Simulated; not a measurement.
Values are calculated unless marked as measured or tabulated.
Es42+, 57 electrons, occupied as [Kr] 4d10 4f11 (the NIST ground configuration). Level of theory: scalar-relativistic Kohn-Sham, r2SCAN, spin-polarised, spherical densities, finite nucleus; open shells are filled with parallel spins first (spin-orbit coupling, left out, can overturn this in heavy ions); meta-GGA in the generalised Kohn-Sham scheme; Fermi nuclear charge, rms radius 5.85 fm (estimated from 0.836 A^(1/3) + 0.57 fm) (a radial shooting solver on a logarithmic mesh with Libxc functionals).

Normalised radial functions P(r) = r R(r), r in bohr:

r	4f up	4f down
0.000647	0.0000	0.0000
0.0007295	0.0000	0.0000
0.0008225	0.0000	0.0000
0.0009274	0.0000	0.0000
0.001046	0.0000	0.0000
0.001179	0.0000	0.0000
0.001329	0.0000	0.0000
0.001499	0.0000	0.0000
0.00169	0.0000	0.0000
0.001905	0.0000	0.0000
0.002148	0.0000	0.0000
0.002422	0.0000	0.0000
0.002731	0.0000	0.0000
0.003079	0.0000	0.0000
0.003472	0.0000	0.0000
0.003914	0.0000	0.0000
0.004413	0.0000	0.0000
0.004976	0.0001	0.0001
0.00561	0.0001	0.0001
0.006326	0.0001	0.0001
0.007132	0.0002	0.0002
0.008042	0.0003	0.0003
0.009067	0.0005	0.0005
0.01022	0.0007	0.0007
0.01153	0.0011	0.0011
0.013	0.0017	0.0017
0.01465	0.0025	0.0025
0.01652	0.0039	0.0039
0.01863	0.0058	0.0058
0.021	0.0088	0.0088
0.02387	0.0136	0.0135
0.02691	0.0202	0.0202
0.03035	0.0298	0.0298
0.03421	0.0436	0.0436
0.03858	0.0633	0.0633
0.04349	0.0909	0.0908
0.04904	0.1290	0.1289
0.05529	0.1807	0.1805
0.06234	0.2495	0.2493
0.07029	0.3391	0.3388
0.07925	0.4529	0.4525
0.08936	0.5934	0.5927
0.1007	0.7609	0.7599
0.1136	0.9532	0.9518
0.1281	1.1640	1.1622
0.1444	1.3826	1.3801
0.1628	1.5936	1.5905
0.1836	1.7778	1.7741
0.207	1.9147	1.9105
0.2334	1.9840	1.9801
0.2631	1.9700	1.9673
0.2967	1.8670	1.8659
0.3345	1.6813	1.6821
0.3771	1.4314	1.4340
0.4252	1.1445	1.1484
0.4794	0.8526	0.8572
0.5406	0.5864	0.5909
0.6095	0.3683	0.3721
0.6872	0.2086	0.2114
0.7748	0.1050	0.1068
0.8736	0.0463	0.0473
0.985	0.0176	0.0180

4f up: eigenvalue -2028.3 eV, 0 radial nodes, <r> = 0.288 bohr, 90 % of the charge inside 0.433 bohr. 4f down: eigenvalue -2018.8 eV, 0 radial nodes, <r> = 0.288 bohr, 90 % of the charge inside 0.434 bohr.

Cost: the calculation behind this needed 0.24 s on one thread (processor not recorded).
